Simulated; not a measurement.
All-electron atom: Bk4+ in [Hg] 5f7.25 6p5.75 (fractional occupations, a model configuration). All-electron calculation, Dirac Kohn-Sham, AM05, spin-unpolarised, spherical densities, finite nucleus; open shells fill j = l - 1/2 first; Fermi nuclear charge, rms radius 5.82 fm (estimated from 0.836 A^(1/3) + 0.57 fm). Program: a radial shooting solver on a logarithmic mesh with Libxc functionals.

Normalised radial functions P(r) = r R(r) (large component), r in bohr:

r            6p1/2    5f5/2
0.0009488   0.0148   0.0000
0.001276    0.0192   0.0000
0.001729    0.0252   0.0000
0.002343    0.0335   0.0000
0.003175    0.0449   0.0000
0.004304    0.0605   0.0000
0.005786    0.0807   0.0000
0.007841    0.1073   0.0001
0.01063     0.1391   0.0003
0.0144      0.1717   0.0008
0.01952     0.1939   0.0023
0.02645     0.1859   0.0061
0.03557     0.1251   0.0156
0.0482     -0.0053   0.0385
0.06533    -0.1722   0.0878
0.08854    -0.2688   0.1797
0.12       -0.1587   0.3199
0.1613      0.1439   0.4686
0.2186      0.3723   0.5327
0.2963      0.1653   0.3734
0.4016     -0.3534  -0.0533
0.5443     -0.5216  -0.5954
0.7317      0.0024  -0.9619
0.9917      0.7461  -1.0002
1.344       1.0007  -0.7688
1.822       0.7074  -0.4546
2.469       0.2926  -0.1997
3.319       0.0697  -0.0619
4.498       0.0076  -0.0110
6.096       0.0003  -0.0009

6p1/2: eigenvalue -74.488 eV, 4 radial nodes at r = 0.0477, 0.142, 0.328, 0.731 bohr, <r> = 1.43 bohr, 90 % of the charge inside 2.04 bohr. 5f5/2: eigenvalue -47.309 eV, 1 radial node at r = 0.389 bohr, <r> = 1.11 bohr, 90 % of the charge inside 1.74 bohr.

The run behind this needed 0.2 s of wall time on one thread (processor not recorded).
